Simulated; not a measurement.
Isolated molecules relaxed with PBE0-D4/def2-TZVP; ΔE leaves out vibrations. CCSD(T)/CBS adds triple-zeta CCSD(T) − MP2 to the extrapolated MP2 energy (def2 sets, frozen cores). One conformer a species, not always the lowest. Close contacts that the SMILES don't draw, and that count in the energies: Al···F 1.99 Å in `F[CH](F)[AlH][SiH3]`; Al···F 1.96 Å in `F[CH](F)[AlH2]`.

Reaction (cleavage of the Si–Al bond): `F[CH](F)[AlH][SiH3]` + `C[SiH](O)O` → `C[SiH](O)O[SiH3]` + `F[CH](F)[AlH2]`

```csv
species,CCSD(T)/CBS(def2) energy (Eh)
`F[CH](F)[AlH][SiH3]`,-771.69568
`C[SiH](O)O`,-481.21022
`C[SiH](O)O[SiH3]`,-771.52991
`F[CH](F)[AlH2]`,-481.41347
```

Task: Work out ΔE.

Result: ΔE = (-771.52991) + (-481.41347) − (-771.69568) − (-481.21022) = -0.03748 Eh = -98.4 kJ/mol.

Largest T1 diagnostic among the species: 0.014.

From PBE to PBE0 (25 % exact exchange), in def2-TZVPP and without D4, ΔE moves by −9.3 kJ/mol. In def2-TZVPP, CCSD(T) changes the Hartree–Fock value by +27.8 kJ/mol (the triples alone add +3.4 kJ/mol) and MP2 changes it by +18.7 kJ/mol.

Wall-clock times of runs on species here: PBE0-D4/def2-TZVP vibrational analysis (2 runs), 60 s to 1.9 min each. They ran on 2 threads of AMD EPYC 7B13 (where recorded). Some shared hosts; development build.
